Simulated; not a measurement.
Compare A (`CN(C)[SiH2]S`) with its isomer B (`CC(S)N[SiH3]`).

Calculated with an electronic-structure code (gas phase, PBE0-D4/def2-TZVP geometries, no zero-point term in ΔE). CCSD(T)/CBS is the MP2 limit (def2-TZVPP, def2-QZVPP) plus CCSD(T) − MP2 in def2-TZVPP, frozen cores. DFT in def2-TZVPP. B3LYP here is the variant with VWN-RPA as its local correlation; programs differ in this. One conformer a species, not always the lowest.

A:

```xyz
14

C    -0.396    1.049    1.177
N     0.179   -0.055    0.446
C     1.538    0.179    0.018
Si   -0.827   -1.179   -0.358
S    -1.891   -0.485   -2.096
H    -1.405    0.801    1.512
H    -0.457    1.965    0.574
H     0.207    1.272    2.066
H     1.931   -0.698   -0.501
H     2.183    0.370    0.884
H     1.624    1.043   -0.657
H     0.041   -2.315   -0.752
H    -1.931   -1.566    0.552
H    -0.795   -0.381   -2.865
```

B:

Z-matrix (Å, degrees):
```
C
C 1 1.516
H 1 1.094 2 110.4
H 1 1.091 2 111.2 3 -120.1
H 1 1.091 2 109.4 3 119.2
S 2 1.852 1 106.2 3 64.0
N 2 1.431 1 111.9 3 -61.7
H 2 1.093 1 109.4 3 178.5
H 6 1.343 2 96.2 1 179.5
Si 7 1.724 2 123.1 1 -154.6
H 7 1.011 2 112.6 1 54.6
H 10 1.495 7 114.7 2 -65.3
H 10 1.484 7 107.3 2 174.2
H 10 1.486 7 108.1 2 54.1
```

Q: Which is lower in electronic energy at CCSD(T)/CBS, and by how much? (Estimate.)

A: the program gave: A, by 17.1 kcal/mol.

Q: Give E(B) − E(A) in kcal/mol with B3LYP-D4, ωB97M-V, MP2/def2-TZVPP, B2PLYP, CCSD/def2-TZVPP, B3LYP, r2SCAN-D4. (An estimate is asked.)

A: Computed: B3LYP-D4 17.6, ωB97M-V 17.5, MP2/def2-TZVPP 17.3, B2PLYP 17.6, CCSD/def2-TZVPP 17.4, B3LYP 17.8, r2SCAN-D4 17.8. None reverses the order clearly.

Largest T1 diagnostic: 0.011.

In def2-TZVPP, CCSD(T) changes the Hartree–Fock value by −1.2 kcal/mol (the triples alone add −0.3 kcal/mol) and MP2 changes it by −0.9 kcal/mol.

Wall-clock times of runs on species here (14 atoms): PBE0-D4/def2-TZVPP single point (2 runs), 3.8 to 4 s each; r2SCAN-D4/def2-TZVPP single point (2 runs), 5.5 to 6.5 s each; B3LYP-D4/def2-TZVPP single point (2 runs), 6 to 6.5 s each; PBE0-D4/def2-TZVP relaxation (2 runs), 29 to 31 s each; MP2/def2-QZVPP single point (2 runs), 30 to 34 s each; CCSD(T)/def2-TZVPP single point (2 runs), 9 to 14 min each. They ran on 4 threads of AMD EPYC 7B13 or Arm Neoverse V2. The hosts were shared, so the times are rough. The program was a development build.
